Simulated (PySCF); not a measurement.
Geometry (Å), X unknown:
```
atom      x      y      z
  X1   0.20   0.04  -2.54
  C2   0.10   0.01  -0.20
  N3  -0.01  -0.02   0.96
  C4  -0.15  -0.05   2.36
  H5  -1.22  -0.09   2.61
  H6   0.30   0.85   2.79
  H7   0.36  -0.94   2.76
 Cl8   2.52   0.07  -2.89
 Cl9  -1.00   2.01  -2.92
Cl10  -0.98  -1.95  -2.92
```

Total charge 0, multiplicity 1, PBE0-D3(BJ)/def2-SVP geometry.

GIAO shieldings of the other atoms, PBE0, x2c-TZVPall-2c with free s on X and pcSseg-1 elsewhere, two-component X2C with screened spin–orbit coupling, gas phase (PySCF).

| atoms | spin-free (ppm) | with spin–orbit (ppm) |
| --- | --- | --- |
| N3 | 85.7 | 86.3 |
| C2 | 39.3 | 37.2 |
| C4 | 157.8 | 158.3 |
| H5/H6/H7 | 27.85 | 27.86 |

The difference holds spin–orbit coupling.

**Question.** What is X, and roughly what is its own shielding with spin–orbit coupling?

**Answer.** X is indium (In); σ = 3991 ppm at X1. The compound is In(CNMe)Cl3 (SMILES C[N+]#[C-]->[In]([Cl])([Cl])[Cl]).

Of two timed runs behind this (inputs of 10 atoms), the shorter took 57 s of wall time and the longer 2.8 min, on one thread of AMD EPYC 9R14. The hosts were shared with other jobs.
